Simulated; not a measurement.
Results of a calculation; reference values are marked as such.
Ac2+, 87 electrons, occupied as [Rn] 7s1.

Level of theory: scalar-relativistic Kohn-Sham, r2SCAN, spin-polarised, spherical densities, finite nucleus; open shells are filled with parallel spins first (spin-orbit coupling, left out, can overturn this in heavy ions); meta-GGA in the generalised Kohn-Sham scheme; Fermi nuclear charge, rms radius 5.6697 fm (a radial shooting solver on a logarithmic mesh with Libxc functionals).

Energy parts (eV):
part                       energy
total                  -699167.63
kinetic                 810799.49
electron-nucleus      -1758776.39
Hartree                 260913.35
exchange-correlation    -12104.08

Orbitals (lengths in bohr, moments of r in powers of bohr; <r^-3> diverges for s and p1/2):
[
 {"orbital": "1s up", "occ.": "1", "eigenvalue (eV)": "-107128.0", "<r>": "0.01433", "<r^-3>": "-", "<r^2>": "0.0002873", "<r^4>": "2.336e-07"},
 {"orbital": "1s down", "occ.": "1", "eigenvalue (eV)": "-107128.0", "<r>": "0.01433", "<r^-3>": "-", "<r^2>": "0.0002873", "<r^4>": "2.336e-07"},
 {"orbital": "2s up", "occ.": "1", "eigenvalue (eV)": "-19824.04", "<r>": "0.06020", "<r^-3>": "-", "<r^2>": "0.004310", "<r^4>": "0.00003249"},
 {"orbital": "2s down", "occ.": "1", "eigenvalue (eV)": "-19824.04", "<r>": "0.06020", "<r^-3>": "-", "<r^2>": "0.004310", "<r^4>": "0.00003249"},
 {"orbital": "2p up", "occ.": "3", "eigenvalue (eV)": "-16655.31", "<r>": "0.05562", "<r^-3>": "41320", "<r^2>": "0.003792", "<r^4>": "0.00002868"},
 {"orbital": "2p down", "occ.": "3", "eigenvalue (eV)": "-16655.31", "<r>": "0.05562", "<r^-3>": "41320", "<r^2>": "0.003792", "<r^4>": "0.00002868"},
 {"orbital": "3s up", "occ.": "1", "eigenvalue (eV)": "-4968.396", "<r>": "0.1552", "<r^-3>": "-", "<r^2>": "0.02757", "<r^4>": "0.001147"},
 {"orbital": "3s down", "occ.": "1", "eigenvalue (eV)": "-4968.390", "<r>": "0.1552", "<r^-3>": "-", "<r^2>": "0.02757", "<r^4>": "0.001147"},
 {"orbital": "3p up", "occ.": "3", "eigenvalue (eV)": "-4077.538", "<r>": "0.1587", "<r^-3>": "9917", "<r^2>": "0.02924", "<r^4>": "0.001339"},
 {"orbital": "3p down", "occ.": "3", "eigenvalue (eV)": "-4077.532", "<r>": "0.1587", "<r^-3>": "9917", "<r^2>": "0.02924", "<r^4>": "0.001339"},
 {"orbital": "3d up", "occ.": "5", "eigenvalue (eV)": "-3261.209", "<r>": "0.1443", "<r^-3>": "1131", "<r^2>": "0.02433", "<r^4>": "0.001034"},
 {"orbital": "3d down", "occ.": "5", "eigenvalue (eV)": "-3261.203", "<r>": "0.1443", "<r^-3>": "1131", "<r^2>": "0.02433", "<r^4>": "0.001034"},
 {"orbital": "4s up", "occ.": "1", "eigenvalue (eV)": "-1253.571", "<r>": "0.3376", "<r^-3>": "-", "<r^2>": "0.1286", "<r^4>": "0.02367"},
 {"orbital": "4s down", "occ.": "1", "eigenvalue (eV)": "-1253.556", "<r>": "0.3376", "<r^-3>": "-", "<r^2>": "0.1286", "<r^4>": "0.02366"},
 {"orbital": "4p up", "occ.": "3", "eigenvalue (eV)": "-961.0628", "<r>": "0.3621", "<r^-3>": "2555", "<r^2>": "0.1488", "<r^4>": "0.03239"},
 {"orbital": "4p down", "occ.": "3", "eigenvalue (eV)": "-961.0463", "<r>": "0.3621", "<r^-3>": "2555", "<r^2>": "0.1488", "<r^4>": "0.03239"},
 {"orbital": "4d up", "occ.": "5", "eigenvalue (eV)": "-650.9938", "<r>": "0.3772", "<r^-3>": "263.8", "<r^2>": "0.1638", "<r^4>": "0.04152"},
 {"orbital": "4d down", "occ.": "5", "eigenvalue (eV)": "-650.9753", "<r>": "0.3772", "<r^-3>": "263.8", "<r^2>": "0.1637", "<r^4>": "0.04152"},
 {"orbital": "4f up", "occ.": "7", "eigenvalue (eV)": "-317.9800", "<r>": "0.3789", "<r^-3>": "57.58", "<r^2>": "0.1689", "<r^4>": "0.05199"},
 {"orbital": "4f down", "occ.": "7", "eigenvalue (eV)": "-317.9622", "<r>": "0.3789", "<r^-3>": "57.58", "<r^2>": "0.1689", "<r^4>": "0.05198"},
 {"orbital": "5s up", "occ.": "1", "eigenvalue (eV)": "-280.9958", "<r>": "0.7161", "<r^-3>": "-", "<r^2>": "0.5729", "<r^4>": "0.4621"},
 {"orbital": "5s down", "occ.": "1", "eigenvalue (eV)": "-280.9708", "<r>": "0.7160", "<r^-3>": "-", "<r^2>": "0.5728", "<r^4>": "0.4619"},
 {"orbital": "5p up", "occ.": "3", "eigenvalue (eV)": "-192.8701", "<r>": "0.8054", "<r^-3>": "566.3", "<r^2>": "0.7280", "<r^4>": "0.7620"},
 {"orbital": "5p down", "occ.": "3", "eigenvalue (eV)": "-192.8385", "<r>": "0.8052", "<r^-3>": "566.5", "<r^2>": "0.7276", "<r^4>": "0.7612"},
 {"orbital": "5d up", "occ.": "5", "eigenvalue (eV)": "-95.8802", "<r>": "0.9608", "<r^-3>": "46.48", "<r^2>": "1.050", "<r^4>": "1.695"},
 {"orbital": "5d down", "occ.": "5", "eigenvalue (eV)": "-95.8142", "<r>": "0.9605", "<r^-3>": "46.52", "<r^2>": "1.050", "<r^4>": "1.694"},
 {"orbital": "6s up", "occ.": "1", "eigenvalue (eV)": "-55.5240", "<r>": "1.602", "<r^-3>": "-", "<r^2>": "2.865", "<r^4>": "11.79"},
 {"orbital": "6s down", "occ.": "1", "eigenvalue (eV)": "-55.4589", "<r>": "1.603", "<r^-3>": "-", "<r^2>": "2.870", "<r^4>": "11.80"},
 {"orbital": "6p up", "occ.": "3", "eigenvalue (eV)": "-34.4291", "<r>": "1.951", "<r^-3>": "91.21", "<r^2>": "4.276", "<r^4>": "27.23"},
 {"orbital": "6p down", "occ.": "3", "eigenvalue (eV)": "-34.3306", "<r>": "1.934", "<r^-3>": "92.10", "<r^2>": "4.184", "<r^4>": "25.48"},
 {"orbital": "7s up", "occ.": "1", "eigenvalue (eV)": "-15.0468", "<r>": "3.720", "<r^-3>": "-", "<r^2>": "15.33", "<r^4>": "327.2"},
 {"orbital": "6d up", "occ.": "0", "eigenvalue (eV)": "-14.2909", "<r>": "2.939", "<r^-3>": "4.337", "<r^2>": "9.845", "<r^4>": "153.0"},
 {"orbital": "6d down", "occ.": "0", "eigenvalue (eV)": "-13.1858", "<r>": "2.826", "<r^-3>": "5.029", "<r^2>": "9.189", "<r^4>": "139.7"},
 {"orbital": "7p up", "occ.": "0", "eigenvalue (eV)": "-10.2211", "<r>": "4.497", "<r^-3>": "17.53", "<r^2>": "22.50", "<r^4>": "708.6"}
]

The highest occupied level is 7s up at -15.047 eV. For comparison, the ionisation energy in NIST's Atomic Spectra Database is 17.44 eV (semi-empirical). In exact Kohn-Sham theory the highest level is minus the ionisation energy, but local and semilocal functionals leave it too shallow, through self-interaction and a potential that decays too fast; potentials with the right tail come closer. Spin moment in Bohr magnetons: 1. The spin density at the nucleus is 175.4 e/bohr^3 (1s 0.8, 2s 0.3, 3s 0.2, 4s 0.0, 5s 0.4, 6s 4.8, 7s 169.0).

Cost: the run behind this took 0.3 s on one thread (processor not recorded).
